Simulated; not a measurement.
**A small benchmark: atomisation enthalpy at 298 K**

8 molecules holding an element past argon; the atomisation enthalpy at 298 K in kJ/mol, computed less measured. Shapes, held fixed at every level: PBE0-D4/def2-TZVP. Thermal terms are harmonic and unscaled (PBE0-D4/def2-TZVP); the spin-orbit lowering of the free atoms is taken from their spectra. Programs: an electronic-structure code. Measured values: Active Thermochemical Tables, CRC Handbook of Chemistry and Physics, NIST-JANAF tables.

Levels: A = SPW92/def2-TZVPP; B = wB97X-V/def2-TZVPP; C = B2PLYP/def2-TZVPP; D = MP2/def2-SVP.

| molecule | from tabulated heats | A | B | C | D |
| --- | --- | --- | --- | --- | --- |
| AsH3 (arsine) | 890 | +119 | +9 | -17 | -122 |
| BBrCl2 (bromodichloroborane) | 1262 | +241 | +3 | -21 | +6 |
| SbBr3 (SMILES [Br][Sb]([Br])[Br]) | 792 | +212 | +4 | -33 | -123 |
| SiH2Br2 (dibromosilane) | 1300 | +167 | +10 | -26 | -94 |
| CBr3F (tribromofluoromethane) | 1264 | +378 | -15 | -50 | -62 |
| CHBrCl2 (SMILES ClC(Cl)Br) | 1341 | +302 | -6 | -42 | -85 |
| GeCl4 (germanium tetrachloride) | 1353 | +269 | +34 | -29 | -61 |
| C2H5I (iodoethane) | 2638 | +367 | -10 | -33 | -125 |

Task: Which level does best on this set, which worst, and which err to one side?

Result: 
| level | kind | mean error | mean absolute error | worst case |
| --- | --- | --- | --- | --- |
| SPW92/def2-TZVPP | LDA | +256.9 | 256.9 | CBr3F |
| wB97X-V/def2-TZVPP | range-separated hybrid | +3.6 | 11.4 | GeCl4 |
| B2PLYP/def2-TZVPP | double hybrid | -31.4 | 31.4 | CBr3F |
| MP2/def2-SVP | perturbation theory | -83.2 | 84.8 | C2H5I |

On this set wB97X-V/def2-TZVPP has the smallest mean absolute error and SPW92/def2-TZVPP the largest. SPW92/def2-TZVPP is too high in 8 of 8; B2PLYP/def2-TZVPP is too low in 8 of 8; MP2/def2-SVP is too low in 7 of 8. The heats of SbBr3, GeCl4 come from older tables and can be uncertain by 10 kJ/mol or more. The molecules' own spin-orbit binding is left out, so errors for heavy halides read too negative. The tabulated values of BBrCl2, SiH2Br2 are in doubt (older tables, estimates, or at odds with other calculations) and kept here. Over the 6 molecules whose values aren't doubted the mean absolute errors are A 274.5; B 13.0; C 34.0; D 96.3. Correlated wave functions converge slowly with the basis. For atoms past krypton def2 sets carry core potentials with scalar relativity. Relativity is left out for As, Br, Ge. Outer-core shells of As, Br, Ge, I, Sb are correlated in most correlated rows, in sets that cover them unevenly. The set is small.

Timing: 40 timed runs behind this (inputs of 4 to 8 atoms) took 0.2 s to 2 min of wall time each (median 3.9 s), on 2 to 4 threads of various AMD EPYC, Arm Neoverse and Intel Xeon processors (where recorded). Of these: wB97X-V/def2-TZVPP single point (8 runs), 0.8 to 8.5 s each; PBE0-D4/def2-TZVP vibrational analysis (8 runs), 4.7 s to 2 min each. Launch command of the longest: `dft run in.yaml --threads 4 --pin off --events-out ev --progress --plain --max-ram 10444MiB`. Each time covers all that its run computed. Some hosts were shared, and the program was a development build.
